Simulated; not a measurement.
Bond length: PBE against PBE0 for 8 species with C–H bonds (Å; each level at its own relaxed geometries; where no basis is named, def2-TZVP; DFT functionals carry a dispersion term only where D3 is named).

| species | quantity | PBE | PBE0 | PBE − PBE0 |
|---|---|---|---|---|
| C2H9FSi2 (SMILES FC[SiH2]C[SiH3]), singlet | mean C–H bond | 1.103 | 1.096 | +0.007 |
| C2H8F2Si2 (SMILES C[Si@@H](F)[Si@@H](C)F), singlet | mean C–H bond | 1.100 | 1.093 | +0.007 |
| BH3(SMe2), singlet | mean C–H bond | 1.097 | 1.090 | +0.007 |
| C2H6GaN (SMILES C=[C](N)[GaH2]), singlet | mean C–H bond | 1.093 | 1.086 | +0.007 |
| SiO(CH3)2, singlet | mean C–H bond | 1.100 | 1.093 | +0.007 |
| C2H2F2Si (SMILES FC1=C[Si@@H]1F), singlet | mean C–H bond | 1.090 | 1.083 | +0.008 |
| C4H8Si, CC1=C[SiH2]C1 (Cs), singlet | mean C–H bond | 1.099 | 1.092 | +0.008 |
| C2H10OSi2 (SMILES COC[SiH2][SiH3]), singlet | mean C–H bond | 1.106 | 1.098 | +0.008 |

Over these rows PBE lies above PBE0 in 8 and below it in 0. Mean signed difference +0.007 Å (median +0.007), mean absolute 0.007 Å. Range: +0.007 (C2H9FSi2 (SMILES FC[SiH2]C[SiH3]), singlet) to +0.008 (C2H2F2Si (SMILES FC1=C[Si@@H]1F), singlet); nearest: C2H9FSi2 (SMILES FC[SiH2]C[SiH3]), singlet; C2H8F2Si2 (SMILES C[Si@@H](F)[Si@@H](C)F), singlet; BH3(SMe2), singlet; C2H6GaN (SMILES C=[C](N)[GaH2]), singlet; SiO(CH3)2, singlet.

PBE0 is itself an approximate functional, so these are differences between two approximations. How the rows were picked: each rests on the lowest structure that PBE0 found for a species, here main-group singlets alone whose bonds of this kind lie within 0.06 Å of each other, and only if it has the bonds drawn (isomer and cluster sets apart). 123 such values of this class stand on points that pass the checks (modes over 15 cm⁻¹, clear bonding, no singlet with degenerate open orbitals and, where defined, T1 under 0.022 for singlets or 0.03 for open shells and <S²> within 0.1 of the pure value); species with a large T1 in CCSD(T) are not taken. For 120 of them PBE reaches like points (same bonds, angles within 12°, torsions within 30°, angle sums at three-coordinate atoms within 8°) that pass too; the other 3 are left out, so the spread may be understated. These 8, one a species, are a random draw from those not tabulated elsewhere. Differences are taken before rounding.

C2H6GaN (SMILES C=[C](N)[GaH2]), singlet: The multiplicity was held at 1; other spin states were not compared, and one may lie lower.
